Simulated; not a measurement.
`Fc1cccc(C(F)(F)F)c1` → `Fc1cccc(F)c1` + `F[C]F`  (difluorocarbene loss)

Program: an electronic-structure code. Geometries: PBE0-D4/def2-TZVP. ΔE: electronic, gas phase. CBS: MP2 limit from def2 TZ/QZ plus the TZ coupled-cluster correction, frozen cores. This one scheme is used for every species.

`Fc1cccc(C(F)(F)F)c1`:

Cartesian coordinates in Å:
```
F -1.566 -2.227 1.464
C -0.686 -1.345 0.981
C 0.612 -1.368 1.454
C 1.516 -0.447 0.950
C 1.125 0.475 -0.007
C -0.186 0.473 -0.461
C -0.606 1.435 -1.535
F -1.905 1.743 -1.451
F -0.406 0.920 -2.758
F 0.083 2.580 -1.477
C -1.108 -0.441 0.029
H 0.895 -2.096 2.205
H 2.538 -0.448 1.312
H 1.831 1.197 -0.395
H -2.135 -0.451 -0.312
```

`Fc1cccc(F)c1`:

Cartesian coordinates in Å:
```
F 2.129 1.150 1.167
C 1.062 0.585 0.594
C -0.200 0.943 1.025
C -1.295 0.346 0.419
C -1.133 -0.587 -0.594
C 0.152 -0.909 -0.987
F 0.326 -1.807 -1.961
C 1.271 -0.340 -0.411
H -0.310 1.673 1.817
H -2.294 0.613 0.742
H -1.977 -1.062 -1.076
H 2.268 -0.606 -0.734
```

`F[C]F`:

Cartesian coordinates in Å:
```
F -0.212 0.974 0.360
C 0.107 0.070 -0.512
F 0.105 -1.043 0.152
```

| species | HF/def2-SVP energy (Eh) |
| --- | --- |
| `Fc1cccc(C(F)(F)F)c1` | -664.65461 |
| `Fc1cccc(F)c1` | -428.07460 |
| `F[C]F` | -236.46756 |

(1) Work out ΔE.

Largest T1 diagnostic among the species: 0.017.

Results:

(1) ΔE = (-428.07460) + (-236.46756) − (-664.65461) = 0.11245 Eh = +295.2 kJ/mol. CCSD(T)/CBS gives +299.5 kJ/mol.

From r2SCAN to r2SCAN0 (25 % exact exchange), in def2-TZVPP and without D4, ΔE moves by +10.1 kJ/mol. Leaving LDA and LC-ωPBE aside and taking each functional with its dispersion term where it has one, the values, not all of them listed here, spread over 50.0 kJ/mol, from BLYP-D4 to PBE-QIDH. LDA lies +63.5 kJ/mol from PBE without D4. At CCSD(T), def2-SVP lies +17.0 kJ/mol from the extrapolated value and def2-TZVPP −2.7 kJ/mol.

Wall times of runs on species here (3 to 15 atoms): CCSD(T)/def2-SVP single point (3 runs), 0.61 to 6.5 s each on 2 threads, plus one NVIDIA H100 GPU for 2 of the runs; PBE0-D4/def2-TZVP vibrational analysis (3 runs), 4.8 s to 3 min each on 2 threads, plus one NVIDIA H100 GPU for 2 of the runs. The processor was AMD EPYC 7R13. The hosts and some GPUs were shared, so the times are rough. The program was a development build.
